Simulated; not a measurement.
## A basis-limit estimate, worked out

An elementary step of CH8ClNSi, closed shell (SiH₃Cl ([SiH3][Cl]) + CH₅N ([CH3][NH2]) → CH₆ClNSi ([CH3][NH][SiH2][Cl]) + H₂; bonds formed: Si1–N7, H2–H6; bonds broken: Si1–H2, H6–N7). “Start” is the structure reached by relaxing down from the saddle towards the reactants; PBE0-D4/def2-TZVP structures. The saddle:

| atom | x (Å) | y (Å) | z (Å) |
| --- | --- | --- | --- |
| Si1 | -1.2148 | 0.5528 | 0.1033 |
| H2 | -0.7084 | -0.2110 | 1.7036 |
| H3 | -1.3716 | 1.0646 | -1.2995 |
| H4 | -2.5284 | -0.0660 | 0.3923 |
| Cl5 | -0.6936 | 2.3653 | 0.9685 |
| H6 | -0.2243 | -0.8421 | 0.9438 |
| N7 | 0.0667 | -0.7426 | -0.2567 |
| C8 | 1.4462 | -0.2734 | -0.3802 |
| H9 | -0.1780 | -1.4043 | -0.9879 |
| H10 | 1.6925 | 0.3100 | 0.5105 |
| H11 | 1.5805 | 0.3651 | -1.2564 |
| H12 | 2.1333 | -1.1183 | -0.4413 |

Basis: def2-TZVPP and def2-QZVPP; cores frozen in the correlated methods.

Energies in eV:

| quantity | saddle | start |
| --- | --- | --- |
| Hartree–Fock, triple zeta (X = 3) | -23004.82309 | -23007.41629 |
| Hartree–Fock, quadruple zeta (X = 4) | -23005.55959 | -23008.14540 |
| MP2 correlation, X = 3 | -20.64479 | -20.06890 |
| MP2 correlation, X = 4 | -22.21215 | -21.62371 |
| CCSD(T) correlation, X = 3 | -22.99177 | -22.47941 |

Task: Work out the barrier at the basis limit: extrapolate Hartree–Fock as E(X) = E∞ + A exp(−7.88 √X) and the MP2 correlation as E(X) = E∞ + B X^−2.97 (the exponents that Neese and Valeev fitted for def2-TZVPP and QZVPP), then add CCSD(T) − MP2 in triple zeta.

Result: Each step is linear, so take the differences first (saddle − start): Hartree–Fock 2.59320 (X = 3) and 2.58581 (X = 4); MP2 correlation -0.57589 and -0.58844; CCSD(T) correlation -0.51236.
Two points give E∞ = E(4) + w [E(4) − E(3)], with w = 1/(exp(7.88 (2 − √3)) − 1) = 0.1377 for Hartree–Fock and w = 1/((4/3)^2.97 − 1) = 0.7407 for the correlation.
Hartree–Fock: 2.58581 + 0.1377 × (-0.00739) = 2.5848 eV.
MP2 correlation: -0.58844 + 0.7407 × (-0.01255) = -0.5977 eV.
CCSD(T) − MP2: -0.51236 − (-0.57589) = 0.0635 eV.
Sum: 2.5848 + (-0.5977) + 0.0635 = 2.0506 eV, or 47.29 kcal/mol. Plain CCSD(T) in triple zeta gives 2.0808 eV, so the larger basis shifts the result by -0.0302 eV.

T1 diagnostic: at most 0.011.

Labels in which every atom is bracketed show which atoms are joined, not bond orders.

For scale, one of the runs: CCSD(T)/def2-TZVPP, 258 basis functions (an equivalent command: `dft run in.yaml --threads 4`). Hardware: 4 CPU threads, shared host. Wall time 2.2 min; peak host memory 5.7 GiB.
